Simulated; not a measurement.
Reaction (substitution at a C–Ge bond): `C=C=C[CH2][GeH3]` + H–F → `C=C=CCF` + GeH₄

Gas-phase electronic energies from the program, PBE0-D4/def2-TZVP geometries. CBS: MP2 limit from def2 TZ/QZ plus the TZ coupled-cluster correction, frozen cores. This one scheme is used for every species. Functionals use def2-TZVPP. B3LYP here is the variant with VWN-RPA as its local correlation; programs differ in this. For Ge outer-core shells are correlated without core-valence functions, which leaves a few kJ/mol of doubt a bond. Scalar relativity is left out up to krypton. One conformer a species, not always the lowest.

| level | ΔE (kJ/mol) |
| --- | --- |
| PBE-D4 | 61.3 |
| ωB97M-V | 59.2 |
| r2SCAN | 56.4 |
| PBE0 | 59.3 |
| B3LYP | 47.0 |
| MP2/def2-TZVPP | 85.5 |
| CCSD/def2-TZVPP | 67.7 |
| HF/CBS(def2) | 38.2 |

What does CCSD(T)/CBS give? (An estimate is asked.)

The program gave: +76.1 kJ/mol. The listed levels differ from it by -14.8, -16.9, -19.7, -16.8, -29.1, 9.4, -8.4, -37.9 kJ/mol.

Largest T1 diagnostic among the species: 0.012.

From PBE to PBE0 (25 % exact exchange), in def2-TZVPP and without D4, ΔE moves by +4.3 kJ/mol. In def2-TZVPP, CCSD(T) changes the Hartree–Fock value by +31.6 kJ/mol (the triples alone add +3.1 kJ/mol) and MP2 changes it by +46.4 kJ/mol.

CCSD(T)/CBS has its own doubt, a few kJ/mol and more with outer-core shells, so smaller differences from it don't rank the levels.

Wall times of runs on species here (2 to 13 atoms): PBE0-D4/def2-TZVPP single point (4 runs), 0.15 to 2 s each on 2 to 4 threads, plus one NVIDIA H100 GPU for one of the runs; PBE0-D4/def2-TZVP relaxation (4 runs), 0.76 to 50 s each on 2 to 4 threads, plus one NVIDIA H100 GPU for one of the runs. The processor was AMD EPYC 7R13 (where recorded). Some hosts and some GPUs were shared, so the times are rough. The program was a development build.
